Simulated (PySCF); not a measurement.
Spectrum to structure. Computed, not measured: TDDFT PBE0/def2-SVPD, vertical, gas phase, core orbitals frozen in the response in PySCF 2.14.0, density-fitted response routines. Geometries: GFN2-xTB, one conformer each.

| state | E (eV) | f |
| --- | --- | --- |
| S1 | 5.21 | 0.0006 |
| S2 | 5.71 | 0.420 |
| S3 | 6.87 | 0.0021 |
| S4 | 7.07 | 0.042 |
| S5 | 7.14 | 0.021 |
| S6 | 7.36 | 0.0024 |

Triplets computed (Tamm–Dancoff): 3.52, 4.77 eV.

**Question.** Which candidate is it? All have the formula C6H6FNO2.
A. `N#C[C@@H]1OC[C@]12CO[C@@H]2F`
B. `Fc1cc[n+]([O-])c(OC)c1`
C. `C(#N)COC(/C(F)=C/C)=O`
D. `N#C[C@@H]1OC[C@@]12CO[C@H]2F`
E. `CO/C=C(/C#N)O/C=C/F`

**Answer.** C. Its S1 lies at 5.21 eV; the nearest of the others has S1 at 4.81 eV. S1 is HOMO-1→LUMO (97%). Löwdin shares by element: HOMO carbon 59% or more, fluorine 14%, oxygen 9% or more (atoms not listed hold the other 19%); LUMO carbon 60% or more, oxygen 17% or more (atoms not listed hold the other 24%). At the same level the other candidates give, for their lowest levels:
- `N#C[C@@H]1OC[C@@]12CO[C@H]2F`: 6.49 eV (f 0.005); 7.11 eV (f 0.004); 7.34 eV (f 0.000); 7.36 eV (f 0.014); 7.56 eV (f 0.009); T1 5.93 eV; HOMO -8.63, LUMO -0.56 eV
- `COc1cc(F)cc[n+]1[O-]`: 4.07 eV (f 0.051); 4.50 eV (f 0.000); 4.75 eV (f 0.104); 5.16 eV (f 0.000); 5.78 eV (f 0.001); T1 2.77 eV; HOMO -6.21, LUMO -1.25 eV
- `CO/C=C(/C#N)O/C=C/F`: 4.81 eV (f 0.035); 4.93 eV (f 0.133); 5.92 eV (f 0.187); 6.06 eV (f 0.061); 6.20 eV (f 0.136); T1 3.30 eV; HOMO -6.62, LUMO -1.09 eV
- `N#C[C@@H]1OC[C@]12CO[C@@H]2F`: 6.39 eV (f 0.004); 7.15 eV (f 0.002); 7.19 eV (f 0.002); 7.46 eV (f 0.006); 7.52 eV (f 0.009); T1 5.90 eV; HOMO -8.64, LUMO -0.69 eV

Shape of the structure used: `[CH3:1]/[CH:2]=[C:3](\[F:4])[C:5](=[O:6])[O:7][CH2:8][C:9]#[N:10]`: C2–C3–C5–O6 2°, C3–C5–O7–C8 179°, C5–O7–C8–C9 -86°.

Timing: 5 timed runs behind this (TDDFT PBE0/def2-SVPD; inputs of 16 atoms) needed 50 s to 2 min of wall time each (median 78 s), on one thread of various Arm Neoverse and Intel Xeon processors. The hosts were shared, so the times are rough.
